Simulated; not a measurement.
Db LXXIX, configuration [Ar] 3d9 (the NIST ground configuration). All-electron calculation, scalar-relativistic Kohn-Sham, PBEsol, spin-polarised, spherical densities, finite nucleus; open shells are filled with parallel spins first (spin-orbit coupling, left out, can overturn this in heavy ions); Fermi nuclear charge, rms radius 5.96 fm (estimated from 0.836 A^(1/3) + 0.57 fm). Program: a radial shooting solver on a logarithmic mesh with Libxc functionals.

Unscreened Slater integrals over Kohn-Sham orbitals (eV). They are taken over the spin-up orbitals. Empty in this configuration: 4s.

| integral | value |
|---|---|
| F0(3d,3d) | 218.38 |
| F2(3d,3d) | 112.42 |
| F4(3d,3d) | 72.616 |
| F0(3d,3p) | 205.03 |
| F2(3d,3p) | 98.501 |
| G1(3d,3p) | 106.84 |
| G3(3d,3p) | 71.069 |
| F0(3d,3s) | 211.08 |
| G2(3d,3s) | 91.441 |
| F0(3d,4s) | 131.11 |
| G2(3d,4s) | 13.829 |
| F0(3p,3p) | 197.72 |
| F2(3p,3p) | 98.048 |
| F0(3p,3s) | 202.32 |
| G1(3p,3s) | 131.46 |
| F0(3p,4s) | 128.88 |
| G1(3p,4s) | 14.138 |
| F0(3s,3s) | 207.77 |
| F0(3s,4s) | 130.23 |
| G0(3s,4s) | 10.703 |
| F0(4s,4s) | 105.95 |

Derived for the open shells (J is the average intra-shell exchange parameter used in DFT+U). 3d: Racah B = F2/49 - 5 F4/441 = 1.471 eV, C = 35 F4/441 = 5.763 eV, C/B = 3.92, F4/F2 = 0.646, J = (F2 + F4)/14 = 13.22 eV.

Time and hardware: the run behind this took 0.19 s of wall time on one thread (processor not recorded).
